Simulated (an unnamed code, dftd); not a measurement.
Species: AlH3, charge 0, singlet. AlH3 (SMILES [AlH3]).
B3LYP-D3(BJ)/def2-TZVP minimum from the unnamed code:
```xyz
4

Al     0.0000     0.0000     0.0000
H      0.6795    -0.4285     1.3607
H     -0.3300     1.5209    -0.2737
H     -0.3495    -1.0923    -1.0870
```

Wanted: enthalpy of formation at 298 K (by atomisation, with harmonic B3LYP-D3(BJ) thermal terms and the atoms' measured values of the G2/97 table; no spin-orbit terms), in kcal/mol. Radicals and triplets start from unrestricted determinants; spin-orbit coupling is neglected. Correlated methods leave the cores frozen. Rows without X2C or -DK are non-relativistic. CBS(X,Y): correlation extrapolated as X^-3, Hartree-Fock from the larger set (Q,5: extrapolated as (X+1)exp(-9√X)). A bracket is a step between two methods taken in the basis named. The functionals are non-relativistic, so their misses hold any scalar relativity. 'core' is core correlation in cc-pwCVTZ (1s frozen past Ne), 'X2C' scalar relativity in cc-pVTZ-DK, both at CCSD(T). Full CI freezes restricted core orbitals, also for open shells; the composite that ends in it estimates full CI at the basis-set limit. Where a partner has so few electrons that a lower coupled-cluster level is exact, that level stands in.

```tsv
level	program	enthalpy of formation at 298 K (kcal/mol)	difference against the last row
r2SCAN-D4/def2-TZVPD	unnamed code + dftd4	31.5	0.8
r2SCANh-D4/def2-TZVPD	unnamed code + dftd4	31.8	1.1
MP2/cc-pV(T+d)Z	unnamed code	38.9	8.2
MP2/cc-pV(5+d)Z	unnamed code	34.7	4.0
CCSD/CBS(cc-pV(Q+d)Z,cc-pV(5+d)Z)	unnamed code	29.7	-1.0
CCSD(T)/cc-pV(D+d)Z	unnamed code	43.0	12.3
CCSD(T)/cc-pV(Q+d)Z	unnamed code	30.5	-0.2
CCSDTQ/cc-pV(D+d)Z	unnamed code	43.0	12.3
CCSD(T)/CBS(cc-pV(Q+d)Z,cc-pV(5+d)Z) + [CCSDT(Q) - CCSD(T)]/cc-pV(D+d)Z + core + X2C	unnamed code	30.7	0.0
CCSD(T)/CBS(cc-pV(Q+d)Z,cc-pV(5+d)Z) + [CCSDT(Q) - CCSD(T)]/cc-pV(5+d)Z + [FCI - CCSDT(Q)]/cc-pV(D+d)Z + core + X2C	unnamed code	30.7	0.0
```
